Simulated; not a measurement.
Computed with an electronic-structure code on PBE0-D4/def2-TZVP structures; ΔE is electronic, products minus reactants. CCSD(T)/CBS is the MP2 limit (def2-TZVPP, def2-QZVPP) plus CCSD(T) − MP2 in def2-TZVPP, frozen cores. Functionals use def2-TZVPP. Elements past krypton have def2 core potentials. For Sb outer-core shells are correlated without core-valence functions, which leaves a few kJ/mol of doubt a bond. Each species was taken in one conformer, which may not be the lowest.

`[F][SbH][SbH2]` + `C=COB(O)O` → `C=C[O][SbH][F]` + `O[B](O)[SbH2]`  (redistribution)

```tsv
level	ΔE (eV)
r2SCANh-D4	1.85
MP2/CBS(def2)	1.74
```

Q: What does CCSD(T)/CBS give? (Estimate.)

A: The calculation gave: +1.74 eV. The listed levels differ from it by 0.11, 0.00 eV.

Q: What do rigid-rotor, harmonic-oscillator terms from PBE0-D4/def2-TZVP frequencies (298.15 K, 1 bar) make of the CCSD(T)/CBS value? (Estimate.)

A: Computed: ΔZPE = -0.06 eV, ΔH = +1.69 eV, ΔS = 14 J/(mol·K), ΔG = +1.65 eV. Modes under 50 cm⁻¹ make the entropy rough.

Largest T1 diagnostic among the species: 0.015.

Leaving LDA and LC-ωPBE aside and taking each functional with its dispersion term where it has one, the values, not all of them listed here, spread over 0.28 eV, from revPBE-D4 to BHLYP-D4. LDA lies +0.13 eV from PBE without D4. From r2SCAN to r2SCAN0 (25 % exact exchange), in def2-TZVPP and without D4, ΔE moves by +0.11 eV. At CCSD(T), def2-SVP lies +0.31 eV from the extrapolated value and def2-TZVPP −0.02 eV.

CCSD(T)/CBS has its own doubt, a few kJ/mol and more with outer-core shells, so smaller differences from it don't rank the levels.

Wall times of runs on species here (6 to 11 atoms): revPBE-D4/def2-TZVPP single point (4 runs), 1.7 to 2.5 s each; PBE0-D4/def2-TZVPP single point (4 runs), 2.3 to 3.5 s each; MP2/def2-QZVPP single point (4 runs), 16 to 23 s each; CCSD(T)/def2-TZVPP single point (4 runs), 2.3 to 3.6 min each. They ran on 2 to 4 threads of Arm Neoverse V1 (where recorded). Some hosts were shared, and the program was a development build.
